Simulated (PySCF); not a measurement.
Members of one series of related molecules.

All values: B3LYP/def2-SVPD (PySCF) at GFN2-xTB geometries, gas phase, one conformer each. Core orbitals are frozen in the response; Δα² is half the sum of the squared differences of the principal polarisabilities.

(1) Rank by HOMO–LUMO gap, highest first.
A. `C=N[Si@]1(O)C=CO1`
B. `C1[Si@H](OC=1)O`
C. `C(F)([Si@@]1(OC=C1)O)=C(F)F`

(2) Rank by HOMO energy, lowest first.
A. `CN(C)[Si@]1(O)C=CO1`
B. `O[Si@@]1(CF)C=CO1`
C. `FC([Si@]1(C=CO1)O)(F)F`
D. `O[Si@]1(C(F)=C(F)F)C=CO1`
E. `N[Si@@]1(O)C=CO1`

(3) Rank by polarisability anisotropy Δα, highest first.
A. `[OH:1][Si@@:2]1([CH2:3][F:4])[CH:5]=[CH:6][O:7]1` with H–O1–Si2–C3 -28°, O1–Si2–C3–F4 33°
B. `[NH2:1][Si@@:2]1([OH:3])[CH:4]=[CH:5][O:6]1` with H–N1–Si2–O3 17° and 160°, N1–Si2–O3–H -170°
C. `[OH:1][Si@@:2]1([CH:3]2[CH2:4][CH2:5]2)[CH:6]=[CH:7][O:8]1` with H–O1–Si2–C3 164°, O1–Si2–C3–C4 -23°
D. `[OH:1][Si@:2]1([C:3]([F:4])([F:5])[F:6])[CH:7]=[CH:8][O:9]1` with H–O1–Si2–C3 -165°
E. `[OH:1][Si@:2]1([C:3]([F:4])=[C:5]([F:6])[F:7])[CH:8]=[CH:9][O:10]1` with H–O1–Si2–C3 -158°, O1–Si2–C3–F4 -160°
F. `[CH3:1][O:2][CH2:3][Si@:4]1([OH:5])[CH:6]=[CH:7][O:8]1` with C1–O2–C3–Si4 -67°, O2–C3–Si4–O5 76°, C3–Si4–O5–H 157°

Answers

(1) B (6.03 eV), C (5.90 eV), A (4.98 eV).

(2) C (-7.21 eV), D (-6.91 eV), B (-6.69 eV), E (-6.40 eV), A (-6.24 eV).

(3) E (5.00 Å³), C (4.12 Å³), F (3.67 Å³), A (2.47 Å³), D (2.23 Å³), B (1.97 Å³).

All values together:

| SMILES | change | formula | μ (D) | HOMO (eV) | LUMO (eV) | α (Å³) | Δα (Å³) | electrons | α per electron (Å³) |
| --- | --- | --- | --- | --- | --- | --- | --- | --- | --- |
| O[Si@@H]1C=CO1 | parent | C2H4O2Si | 1.31 | -6.66 | -0.63 | 7.67 | 2.05 | 46 | 0.167 |
| COC[Si@]1(O)C=CO1 | H on Si replaced by CH2OCH3 | C4H8O3Si | 1.34 | -6.58 | -0.49 | 11.97 | 3.67 | 70 | 0.171 |
| N[Si@@]1(O)C=CO1 | H on Si replaced by NH2 | C2H5NO2Si | 0.16 | -6.40 | -0.38 | 8.74 | 1.97 | 54 | 0.162 |
| C=N[Si@]1(O)C=CO1 | H on Si replaced by N=CH2 | C3H5NO2Si | 1.84 | -6.51 | -1.53 | 10.49 | 3.33 | 60 | 0.175 |
| O[Si@]1(N([SiH3])[SiH3])C=CO1 | H on Si replaced by N(SiH3)2 | C2H9NO2Si3 | 1.13 | -6.61 | -0.53 | 15.77 | 3.51 | 86 | 0.183 |
| O[Si@]1(C(F)(F)F)C=CO1 | H on Si replaced by CF3 | C3H3F3O2Si | 3.79 | -7.21 | -1.16 | 9.68 | 2.23 | 78 | 0.124 |
| O[Si@]1(C(F)=C(F)F)C=CO1 | H on Si replaced by CF=CF2 | C4H3F3O2Si | 2.57 | -6.91 | -1.01 | 11.45 | 5.00 | 84 | 0.136 |
| O[Si@@]1(CF)C=CO1 | H on Si replaced by CH2F | C3H5FO2Si | 1.41 | -6.69 | -0.68 | 9.45 | 2.47 | 62 | 0.152 |
| O[Si@@]1(C2CC2)C=CO1 | H on Si replaced by cPr | C5H8O2Si | 0.80 | -6.41 | -0.38 | 12.40 | 4.12 | 68 | 0.182 |
| CN(C)[Si@]1(O)C=CO1 | H on Si replaced by NMe2 | C4H9NO2Si | 0.85 | -6.24 | -0.30 | 12.38 | 3.08 | 70 | 0.177 |

Conformers: `[OH:1][Si@@H:2]1[CH:3]=[CH:4][O:5]1` with H–O1–Si2–C3 50°; `[CH3:1][O:2][CH2:3][Si@:4]1([OH:5])[CH:6]=[CH:7][O:8]1` with C1–O2–C3–Si4 -67°, O2–C3–Si4–O5 76°, C3–Si4–O5–H 157°; `[NH2:1][Si@@:2]1([OH:3])[CH:4]=[CH:5][O:6]1` with H–N1–Si2–O3 17° and 160°, N1–Si2–O3–H -170°; `[CH2:1]=[N:2][Si@:3]1([OH:4])[CH:5]=[CH:6][O:7]1` with C1–N2–Si3–O4 122°, N2–Si3–O4–H 140°; `[OH:1][Si@:2]1([N:3]([SiH3:4])[SiH3:5])[CH:6]=[CH:7][O:8]1` with H–O1–Si2–N3 -165°, O1–Si2–N3–Si4 -18°; `[OH:1][Si@:2]1([C:3]([F:4])([F:5])[F:6])[CH:7]=[CH:8][O:9]1` with H–O1–Si2–C3 -165°; `[OH:1][Si@:2]1([C:3]([F:4])=[C:5]([F:6])[F:7])[CH:8]=[CH:9][O:10]1` with H–O1–Si2–C3 -158°, O1–Si2–C3–F4 -160°; `[OH:1][Si@@:2]1([CH2:3][F:4])[CH:5]=[CH:6][O:7]1` with H–O1–Si2–C3 -28°, O1–Si2–C3–F4 33°; `[OH:1][Si@@:2]1([CH:3]2[CH2:4][CH2:5]2)[CH:6]=[CH:7][O:8]1` with H–O1–Si2–C3 164°, O1–Si2–C3–C4 -23°; `[CH3:1][N:2]([CH3:3])[Si@:4]1([OH:5])[CH:6]=[CH:7][O:8]1` with C1–N2–Si4–O5 31°, N2–Si4–O5–H 151°.

Task: Give the shifts from the parent, `O[Si@@H]1C=CO1`.

Result: 
| SMILES | change in μ (D) | change in HOMO (eV) | change in LUMO (eV) | change in mean α (Å³) |
| --- | --- | --- | --- | --- |
| COC[Si@]1(O)C=CO1 | +0.03 | +0.08 | +0.14 | +4.30 |
| N[Si@@]1(O)C=CO1 | -1.15 | +0.26 | +0.25 | +1.07 |
| C=N[Si@]1(O)C=CO1 | +0.53 | +0.15 | -0.90 | +2.82 |
| O[Si@]1(N([SiH3])[SiH3])C=CO1 | -0.18 | +0.05 | +0.10 | +8.10 |
| O[Si@]1(C(F)(F)F)C=CO1 | +2.48 | -0.55 | -0.53 | +2.01 |
| O[Si@]1(C(F)=C(F)F)C=CO1 | +1.26 | -0.25 | -0.38 | +3.78 |
| O[Si@@]1(CF)C=CO1 | +0.10 | -0.03 | -0.05 | +1.78 |
| O[Si@@]1(C2CC2)C=CO1 | -0.51 | +0.25 | +0.25 | +4.73 |
| CN(C)[Si@]1(O)C=CO1 | -0.46 | +0.42 | +0.33 | +4.71 |

Task: How closely does the mean polarisability follow the number of electrons in this set?

Result: The correlation coefficient is 0.76; α per electron runs from 0.124 to 0.183 Å³.

Cost: 10 timed runs behind this (TDDFT B3LYP/def2-SVPD; inputs of 9 to 17 atoms) took 25 s to 1.9 min of wall time each (median 89 s), on one thread of Arm Neoverse N1. The hosts were shared, so the times are rough.
